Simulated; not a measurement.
`C#CB(C)CCl` → `CC1=CB(Cl)C1`  (isomerisation)

Isolated molecules relaxed with PBE0-D4/def2-TZVP; ΔE leaves out vibrations. CCSD(T)/CBS adds triple-zeta CCSD(T) − MP2 to the extrapolated MP2 energy (def2 sets, frozen cores). Each species was taken in one conformer, which may not be the lowest.

```tsv
species	SCS-MP2/def2-TZVPP energy (Eh)
`C#CB(C)CCl`	-640.11126
`CC1=CB(Cl)C1`	-640.16193
```

Problem. Work out ΔE.

Solution. ΔE = (-640.16193) − (-640.11126) = -0.05067 Eh = -133.0 kJ/mol. CCSD(T)/CBS gives -136.1 kJ/mol.

Largest T1 diagnostic among the species: 0.012.

In def2-TZVPP, CCSD(T) changes the Hartree–Fock value by −4.1 kJ/mol (the triples alone add −0.0 kJ/mol) and MP2 changes it by −7.8 kJ/mol. From PBE to PBE0 (25 % exact exchange), in def2-TZVPP and without D4, ΔE moves by −11.1 kJ/mol.

Wall-clock times of runs on species here: CCSD(T)/def2-TZVPP single point (2 runs), 4.7 to 4.9 min each. They ran on 4 threads of Arm Neoverse V1. Shared hosts; development build.
